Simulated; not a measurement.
Calculated with an electronic-structure code (gas phase, PBE0-D4/def2-TZVP geometries, no zero-point term in ΔE). CBS: MP2 limit from def2 TZ/QZ plus the TZ coupled-cluster correction, frozen cores. Functionals use def2-TZVPP. B3LYP here is the variant with VWN-RPA as its local correlation; programs differ in this. One conformer a species, not always the lowest.

Reaction (ligand exchange at a B–C bond): `BCBS` + `N=C([SiH3])S` → `BSC(=N)[SiH3]` + `CBS`

```csv
level,ΔE (kcal/mol),difference from CCSD(T)/CBS
PBE-D4,-20.2,-0.3
r2SCAN-D4,-20.0,-0.1
ωB97X-V,-19.4,0.5
ωB97M-V,-19.5,0.4
B3LYP,-19.4,0.5
CCSD/def2-TZVPP,-19.3,0.6
CCSD(T)/def2-TZVPP,-19.9,0.0
HF/def2-QZVPP,-18.1,1.8
HF/CBS(def2),-18.1,1.8
MP2/CBS(def2),-20.1,-0.2
CCSD(T)/CBS,-19.9,0
```

Largest T1 diagnostic among the species: 0.015.

In def2-TZVPP, CCSD(T) changes the Hartree–Fock value by −1.5 kcal/mol (the triples alone add −0.6 kcal/mol) and MP2 changes it by −1.7 kcal/mol.

CCSD(T)/CBS has its own doubt, a few kJ/mol and more with outer-core shells, so smaller differences from it don't rank the levels.

Wall-clock times of runs on species here (8 to 11 atoms): PBE-D4/def2-TZVPP single point (4 runs), 2 to 10 s each on 2 to 4 threads; PBE0-D4/def2-TZVP vibrational analysis (3 runs), 62 s to 5.5 min each on 2 threads. They ran on various AMD EPYC and Intel Xeon processors (where recorded). Some hosts were shared, and the program was a development build.
